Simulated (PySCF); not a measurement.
Isomers of C3H13FSSi3.

All values: PBE0/pcSseg-1 (PySCF) at GFN2-xTB geometries, gas phase, one conformer each.

Question: Rank by HOMO–LUMO gap, highest first.
A. `[CH3:1][CH2:2][SiH2:3][Si@H:4]([F:5])[S:6][SiH2:7][CH3:8]` with C1–C2–Si3–Si4 -179°, C2–Si3–Si4–F5 177°, Si3–Si4–S6–Si7 79°, Si4–S6–Si7–C8 74°
B. `[CH3:1][C@H:2]([SH:3])[CH2:4][SiH2:5][SiH2:6][SiH2:7][F:8]` with C1–C2–S3–H -65°, C1–C2–C4–Si5 175°, C2–C4–Si5–Si6 47°, C4–Si5–Si6–Si7 42°, Si5–Si6–Si7–F8 -32°
C. `[F:1][CH2:2][CH2:3][C:4]([SiH3:5])([SiH3:6])[S:7][SiH3:8]` with F1–C2–C3–C4 -170°, C2–C3–C4–Si5 -54°, C3–C4–S7–Si8 44°
D. `[CH3:1][S:2][C@:3]([F:4])([SiH3:5])[SiH2:6][CH2:7][SiH3:8]` with C1–S2–C3–F4 61°, S2–C3–Si6–C7 -49°, C3–Si6–C7–Si8 -52°

Answer: D (6.98 eV), C (6.64 eV), A (6.46 eV), B (5.80 eV).

Question: Rank by LUMO energy, lowest first.
A. `[CH3:1][S:2][SiH2:3][C@:4]([F:5])([SiH3:6])[CH2:7][SiH3:8]` with C1–S2–Si3–C4 -175°, S2–Si3–C4–F5 -179°, Si3–C4–C7–Si8 -165°
B. `[CH3:1][C@H:2]([SH:3])[CH2:4][SiH2:5][SiH2:6][SiH2:7][F:8]` with C1–C2–S3–H -65°, C1–C2–C4–Si5 175°, C2–C4–Si5–Si6 47°, C4–Si5–Si6–Si7 42°, Si5–Si6–Si7–F8 -32°
C. `[CH3:1][S:2][C@:3]([F:4])([SiH3:5])[SiH2:6][CH2:7][SiH3:8]` with C1–S2–C3–F4 61°, S2–C3–Si6–C7 -49°, C3–Si6–C7–Si8 -52°
D. `[CH3:1][CH2:2][SiH2:3][Si@H:4]([F:5])[S:6][SiH2:7][CH3:8]` with C1–C2–Si3–Si4 -179°, C2–Si3–Si4–F5 177°, Si3–Si4–S6–Si7 79°, Si4–S6–Si7–C8 74°
E. `[F:1][CH2:2][CH2:3][C:4]([SiH3:5])([SiH3:6])[S:7][SiH3:8]` with F1–C2–C3–C4 -170°, C2–C3–C4–Si5 -54°, C3–C4–S7–Si8 44°

Answer: B (-1.10 eV), D (-0.79 eV), E (-0.29 eV), A (-0.14 eV), C (0.25 eV).

Question: Rank by the highest IAO charge on any atom, lowest value first.
A. `[CH3:1][S:2][SiH2:3][C@:4]([F:5])([SiH3:6])[CH2:7][SiH3:8]` with C1–S2–Si3–C4 -175°, S2–Si3–C4–F5 -179°, Si3–C4–C7–Si8 -165°
B. `[CH3:1][S:2][C@:3]([F:4])([SiH3:5])[SiH2:6][CH2:7][SiH3:8]` with C1–S2–C3–F4 61°, S2–C3–Si6–C7 -49°, C3–Si6–C7–Si8 -52°
C. `[CH3:1][C@H:2]([SH:3])[CH2:4][SiH2:5][SiH2:6][SiH2:7][F:8]` with C1–C2–S3–H -65°, C1–C2–C4–Si5 175°, C2–C4–Si5–Si6 47°, C4–Si5–Si6–Si7 42°, Si5–Si6–Si7–F8 -32°
D. `[CH3:1][CH2:2][SiH2:3][Si@H:4]([F:5])[S:6][SiH2:7][CH3:8]` with C1–C2–Si3–Si4 -179°, C2–Si3–Si4–F5 177°, Si3–Si4–S6–Si7 79°, Si4–S6–Si7–C8 74°
E. `[CH3:1][S:2][C@@:3]([F:4])([SiH3:5])[CH2:6][SiH2:7][SiH3:8]` with C1–S2–C3–F4 -41°, S2–C3–C6–Si7 171°, C3–C6–Si7–Si8 -56°

Answer: E (+0.587 e), A (+0.680 e), B (+0.751 e), C (+0.817 e), D (+0.849 e).

All values together:

| SMILES | μ (D) | HOMO (eV) | LUMO (eV) | lowest IAO charge (e) | highest IAO charge (e) | lowest Hirshfeld charge (e) | highest Hirshfeld charge (e) |
| --- | --- | --- | --- | --- | --- | --- | --- |
| CS[C@](F)([SiH3])[SiH2]C[SiH3] | 1.33 | -6.72 | 0.25 | -0.818 (C) | +0.751 (Si) | -0.245 (C) | +0.316 (Si) |
| FCCC([SiH3])([SiH3])S[SiH3] | 0.98 | -6.93 | -0.29 | -0.546 (C) | +0.594 (Si) | -0.138 (C) | +0.297 (Si) |
| CS[SiH2][C@](F)([SiH3])C[SiH3] | 1.74 | -7.00 | -0.14 | -0.541 (C) | +0.680 (Si) | -0.168 (C) | +0.310 (Si) |
| C[C@H](S)C[SiH2][SiH2][SiH2]F | 0.88 | -6.90 | -1.10 | -0.556 (F) | +0.817 (Si) | -0.207 (F) | +0.341 (Si) |
| CS[C@@](F)([SiH3])C[SiH2][SiH3] | 0.88 | -6.67 | -0.07 | -0.534 (C) | +0.587 (Si) | -0.175 (C) | +0.288 (Si) |
| CC[SiH2][Si@H](F)S[SiH2]C | 1.35 | -7.24 | -0.79 | -0.723 (C) | +0.849 (Si) | -0.212 (C) | +0.331 (Si) |

Conformers: `[CH3:1][S:2][C@:3]([F:4])([SiH3:5])[SiH2:6][CH2:7][SiH3:8]` with C1–S2–C3–F4 61°, S2–C3–Si6–C7 -49°, C3–Si6–C7–Si8 -52°; `[F:1][CH2:2][CH2:3][C:4]([SiH3:5])([SiH3:6])[S:7][SiH3:8]` with F1–C2–C3–C4 -170°, C2–C3–C4–Si5 -54°, C3–C4–S7–Si8 44°; `[CH3:1][S:2][SiH2:3][C@:4]([F:5])([SiH3:6])[CH2:7][SiH3:8]` with C1–S2–Si3–C4 -175°, S2–Si3–C4–F5 -179°, Si3–C4–C7–Si8 -165°; `[CH3:1][C@H:2]([SH:3])[CH2:4][SiH2:5][SiH2:6][SiH2:7][F:8]` with C1–C2–S3–H -65°, C1–C2–C4–Si5 175°, C2–C4–Si5–Si6 47°, C4–Si5–Si6–Si7 42°, Si5–Si6–Si7–F8 -32°; `[CH3:1][S:2][C@@:3]([F:4])([SiH3:5])[CH2:6][SiH2:7][SiH3:8]` with C1–S2–C3–F4 -41°, S2–C3–C6–Si7 171°, C3–C6–Si7–Si8 -56°; `[CH3:1][CH2:2][SiH2:3][Si@H:4]([F:5])[S:6][SiH2:7][CH3:8]` with C1–C2–Si3–Si4 -179°, C2–Si3–Si4–F5 177°, Si3–Si4–S6–Si7 79°, Si4–S6–Si7–C8 74°.

Timing: 6 timed runs behind this (PBE0/pcSseg-1 NMR shielding; inputs of 21 atoms) needed 64 s to 3.6 min of wall time each (median 89 s), on one thread of various Arm Neoverse and Intel Xeon processors. The hosts were shared with other jobs, which can slow a run.
